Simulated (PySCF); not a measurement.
BeF$_{2}$, quintet, geometry from GFN2-xTB of the triplet, held fixed (strongly bent, whereas BeF$_{2}$ in its singlet ground state is linear) (a higher spin typed on purpose: for a closed-shell molecule this is an excited state).

PySCF was given this input:
```python
from pyscf import gto, scf, dft

mol = gto.Mole()
mol.atom = '''
    Be   -0.339317    0.411648   -0.785510
    F     1.035833   -0.108835   -0.249415
    F    -0.885025   -0.074120    0.598531
'''
mol.basis = '6-31g'
mol.charge = 0
mol.spin = 4
mol.verbose = 3
mol.build()

mf = dft.ROKS(mol)
mf.xc = 'b3lyp'
mf.kernel()
```

Q: What does this run give for the number of basis functions, nuclear repulsion energy, total energy, Mulliken (on the basis functions themselves) charges in atom order?

A: 
The number of basis functions is 27 and the nuclear repulsion energy is 44.7563 Eh. The total energy comes out as -213.9398 Eh. The Mulliken (on the basis functions themselves) charges in atom order is Be1 -0.34, F2 0.17, F3 0.17.

These values belong to the state on which the SCF converged, which isn't shown to be the lowest.
